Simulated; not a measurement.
Q: U4+, configuration [Rn] 5f2. All-electron calculation, non-relativistic Kohn-Sham, PBE, spin-polarised, spherical densities, point nucleus; open shells are filled with parallel spins first (spin-orbit coupling, left out, can overturn this in heavy ions); relativity is left out, which matters for an element this heavy. Program: a radial shooting solver on a logarithmic mesh with Libxc functionals. Some entries of the table are withheld. Estimate them.

| orbital | occ. | eigenvalue (hartree) | r(max) (bohr) |
|---|---|---|---|
| 1s down | 1 | -3693.001 | 0.01091 |
| 1s up | 1 | -3693.001 | 0.01091 |
| 2s up | 1 | -641.5256 | 0.05905 |
| 2s down | 1 | -641.5250 | 0.05905 |
| 2p up | 3 | -620.6905 | 0.04570 |
| 2p down | 3 | -620.6902 | 0.04570 |
| 3s up | 1 | -162.6501 | 0.1596 |
| 3s down | 1 | -162.6394 | 0.1596 |
| 3p up | 3 | -152.4663 | 0.1496 |
| 3p down | 3 | -152.4565 | 0.1495 |
| 3d up | 5 | -133.4438 | 0.1166 |
| 3d down | 5 | -133.4367 | 0.1166 |
| 4s up | 1 | -42.03278 | 0.3482 |
| 4s down | 1 | -42.02889 | 0.3482 |
| 4p up | 3 | -37.33730 | 0.3449 |
| 4p down | 3 | -37.33312 | 0.3449 |
| 4d up | 5 | -28.58702 | 0.3324 |
| 4d down | 5 | -28.58188 | 0.3324 |
| 4f up | 7 | -16.47624 | 0.2824 |
| 4f down | 7 | -16.46790 | 0.2824 |
| 5s up | 1 | -10.28696 | 0.7175 |
| 5s down | 1 | -10.24716 | 0.7169 |
| 5p up | 3 | -8.47339 | 0.7397 |
| 5p down | 3 | -8.43085 | 0.7390 |
| 5d up | 5 | (1) | 0.7957 |
| 5d down | 5 | (2) | 0.7945 |
| 6s up | 1 | (3) | 1.515 |
| 6s down | 1 | (4) | 1.520 |
| 6p up | 3 | (5) | 1.642 |
| 6p down | 3 | (6) | 1.650 |
| 5f up | 2 | -1.74106 | 0.9796 |
| 5f down | 0 | -1.69235 | 0.9782 |

A: 
(1) 5d up eigenvalue (hartree): -5.30660
(2) 5d down eigenvalue (hartree): -5.25879
(3) 6s up eigenvalue (hartree): -2.62407
(4) 6s down eigenvalue (hartree): -2.58946
(5) 6p up eigenvalue (hartree): -2.08277
(6) 6p down eigenvalue (hartree): -2.05466

Run time: the run behind this took 0.19 s on one thread (processor not recorded).
